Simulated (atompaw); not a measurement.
## Pseudopotential generation for tantalum: PAW (atompaw), PBEsol, scalar-relativistic.

The input file (atompaw 4.2.0.5):

```
Ta 73
GGA-PBESOL scalarrelativistic loggrid 2001 logderivrange -2 5 176
6 6 5 4 0 0
6 0 1.5
6 1 0
5 2 3.5
0 0 0
c
c
c
c
c
v
c
c
c
c
v
c
c
v
c
2
3.00 2.55 2.65 2.60
y
4.8
n
y
0.75
n
y
0.6
n
modrrkj vanderbiltortho sinc
3 0 troulliermartins
2.95
3.00
3.00
3.00
3.00
2.05
PWSCFOUT
UPFDX 0.0125d0 UPFXMIN -7.d0 UPFZMESH 73.d0
END
```

Command:

```bash
atompaw < Ta.input > Ta.log
```

The program printed (summary file):

```
[... start of the log left out ...]
   Valence                  :     -626.02047963849873

 PAW parameters:
       lmax =            2
         rc =    3.0157205243774672
        irc =         1521
   rc_shape =    2.5597903387434213
    rc_vloc =    2.6668654622231638
    rc_core =    2.6127794678357965
   Vloc: Norm-conserving Troullier-Martins with l= 3;e=   0.0000E+00
   Projector type: modified RKKJ projectors + Vanderbilt ortho.
   Sinc^2 compensation charge shape zeroed at   2.5598E+00

 Number of basis functions     6
 No.   n  nodes  l      Energy         Cp coeff         Occ
  1    6    5    0   -0.3831128E+00 -0.1061173E+02  0.1500000E+01
  2  999    6    0    0.4800000E+01 -0.2152114E+00  0.0000000E+00
  3    6    4    1   -0.9274513E-01  0.1032382E+02  0.0000000E+00
  4  999    5    1    0.7500000E+00  0.3037100E+01  0.0000000E+00
  5    5    2    2   -0.2282854E+00  0.9410701E+01  0.3500000E+01
  6  999    3    2    0.6000000E+00  0.5915972E-01  0.0000000E+00

 Eigenvalues of overlap operator (in the basis of projectors):
    1       -2.67436805E+00
    2       -3.19224285E-01
    3        7.72656006E-03
    4        1.26585537E+01
    5        4.83141724E+02
    6        2.49570452E+03

The overlap operator has at least one negative eigenvalue!
It might be not positive definite...
Program is stopping.
This probably means that your projectors are too similar
or that your PAW basis is incomplete.
Advice: try to change your input parameters (f.i. : reference energies).
```

The run stopped because the overlap operator built from these waves and projectors is not positive definite.

The run took about 87 s on one core of a shared server CPU.
